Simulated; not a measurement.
Results at the PBE0-D4/def2-TZVP geometry: HOMO–LUMO gap (ωB97M-V/def2-TZVPP) 9.94 eV; size of the dipole moment (PBE/def2-TZVPP) 2.68 D; LUMO energy (B3LYP/def2-TZVPP) -1.21 eV.

Each molecule was computed in one conformer, which needn't be the lowest.

(1) Which molecule gave them?
A. `C[N]([SiH3])[AlH][F]`
B. `NC1=C[SiH]1[SiH3]`
C. `O[Si@@H](F)[C@@H]1CO1`
D. `[CH3][Al]([NH2])[SiH2]F`

Answers

(1) D. The others give `C[N]([SiH3])[AlH][F]`: 10.70, 2.02, -0.73; `NC1=C[SiH]1[SiH3]`: 9.89, 2.53, -0.45; `O[Si@@H](F)[C@@H]1CO1`: 12.58, 2.35, 0.01.

B3LYP here is the variant with VWN-RPA as its local correlation; programs differ in this.

Wall-clock times of runs on species here: PBE0-D4/def2-TZVP relaxation (4 runs), 28 to 66 s each. They ran on 4 threads of Arm Neoverse V1 or Arm Neoverse V2. Shared hosts; development build.
